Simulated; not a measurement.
System: 3-fluorobut-3-enal, C$_{4}$H$_{5}$FO, charge 0, multiplicity 1. 
Coordinates optimised at B3LYP-D3(BJ)/def2-TZVP:
```xyz
11

C     -1.9598    -0.3652    -0.6546
C     -0.9815    -0.0685     0.1812
F     -1.1389     0.9442     1.0734
C      0.3674    -0.6940     0.2898
C      1.4753     0.2397    -0.1686
O      2.4005    -0.1159    -0.8464
H     -1.8332    -1.1622    -1.3713
H     -2.8941     0.1764    -0.6333
H      0.4222    -1.6148    -0.2876
H      0.5605    -0.9314     1.3434
H      1.3825     1.2896     0.1722
```
Charge 0, spin multiplicity 1.

Property: atomisation energy (electronic, to ground-state atoms), in kJ/mol. Correlated levels leave the core frozen unless marked. UHF or UKS for open shells. Spin-orbit coupling is left out. No relativistic terms. The coupled-cluster limit lacks core correlation, which all-electron functionals hold. CBS(X,Y): correlation extrapolated as X^-3; Hartree-Fock from the larger set. The bracket is a focal-point correction in the basis named.

| level | program | atomisation energy (kJ/mol) |
|---|---|---|
| revPBE/def2-TZVPD | unnamed code | 4693.4 |

Task: Estimate the value at RI-MP2/CBS(cc-pVTZ,cc-pVQZ)+[CCSD(T)-MP2]/cc-pVTZ as computed with an electronic-structure code.

Result: 4720.9 kJ/mol
